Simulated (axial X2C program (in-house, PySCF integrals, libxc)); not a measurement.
# RgH: cheaper levels and CCSD(T), 2c

All values were computed with an in-house relativistic program for diatomic molecules. Two-component (2c) means X2C with spin–orbit coupling and atomic mean-field two-electron Coulomb and Gaunt terms. Basis: Rg dyall-cv3z [14s16p12d8f4g], H dyall-v3z [6s2p1d] (cores contracted in-house); Gaussian nuclei, density fitting, unrestricted open shells. Masses: Rg 282 u (mass number), H 1.008 u.

State: Ω = 0 (closed shell); fragments Rg + H.

```csv
level,Re (Å),ωe (cm⁻¹),De (eV)
PBE0,1.529,2674.0,2.75
HF,1.521,2760.1,1.51
MP2,1.507,2833.3,2.85
CCSD,1.522,2708.4,2.81
B97-3,1.528,2672.9,2.69
```

Correlated methods: 12 electrons correlated (number of frozen shells: Rg 6 s, 5 p, 3 d, 2 f; H none), 246 virtual spin orbitals or spinors in MP2, 90 natural virtuals in coupled cluster.

CCSD(T), same Hamiltonian and basis:

Re = 1.525 Å, ωe = 2685.8 cm⁻¹, De = 2.89 eV; T1 = 0.022 (Lee–Taylor normalisation).

Q: Give the differences from CCSD(T) in the columns below.

A: 

| level | ΔRe (Å) | Δωe (cm⁻¹) | ΔDe (eV) |
| --- | --- | --- | --- |
| PBE0 | 0.004 | -12 | -0.14 |
| HF | -0.004 | 74 | -1.38 |
| MP2 | -0.018 | 148 | -0.04 |
| CCSD | -0.003 | 23 | -0.08 |
| B97-3 | 0.003 | -13 | -0.20 |

The state is one determinant whose occupation by symmetry is held fixed; it was picked as the lowest of a PBE0 search that is not exhaustive. Closed shells are restricted here (equal orbitals for both partners); the stretched side of such a curve lies too high. Dissociation energies refer to the lowest single-determinant-based atoms at the same level and basis. Coupled cluster ran in a truncated set of natural virtual spinors; the MP2 energy of the rest was added. (T) has no such correction and the atoms are truncated less, which lowers De at CCSD(T) by a hundredth of an eV or more. Without a current term, density functionals place determinants with orbital angular momentum somewhat too high.

Run times: 5 timed runs behind this (inputs of 2 atoms) needed 5.6 to 53 s of wall time each (median 8.3 s), on one thread of Intel Xeon at 2.3 GHz. The hosts were shared with other jobs, which can slow a run.
